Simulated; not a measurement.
Values are calculated unless marked as measured or tabulated.
Fr3+, 84 electrons, occupied as [Hg] 6p4. Code: a radial shooting solver on a logarithmic mesh with Libxc functionals. Model: Dirac Kohn-Sham, Slater X-alpha with alpha = 0.668, spin-unpolarised, spherical densities, point nucleus; open shells fill j = l - 1/2 first.

Normalised radial functions P(r) = r R(r) (large component), r in bohr:

```
   r/bohr * 6p3/2 (the largest magnitude, 0.794, reaches the edge; | marks zero)
0.0005782                             *
0.0007774                             *
 0.001045                             *
 0.001417                             *
 0.001905                             *
 0.002561                             *
 0.003443                             *
 0.004629                             *
 0.006273                             |*
 0.008434                             |*
  0.01134                             | *
  0.01524                             |  *
   0.0205                             |   *
  0.02778                             |    *
  0.03735                             |    *
  0.05021                             |  *
  0.06751                             *
  0.09149                         *   |
    0.123                      *      |
   0.1654                          *  |
   0.2223                             |    *
   0.2989                             |        *
   0.4051                             |  *
   0.5447                    *        |
   0.7323               *             |
   0.9846                          *  |
    1.324                             |               *
    1.794                             |                          *
    2.412                             |                       *
    3.243                             |            *
     4.36                             |   *
    5.862                             |*
```

6p3/2: eigenvalue -33.908 eV, 4 radial nodes at r = 0.0667, 0.188, 0.439, 1.03 bohr, <r> = 2.15 bohr, 90 % of the charge inside 3.09 bohr.

Time and hardware: the calculation behind this took 0.2 s of wall time on one thread (processor not recorded).
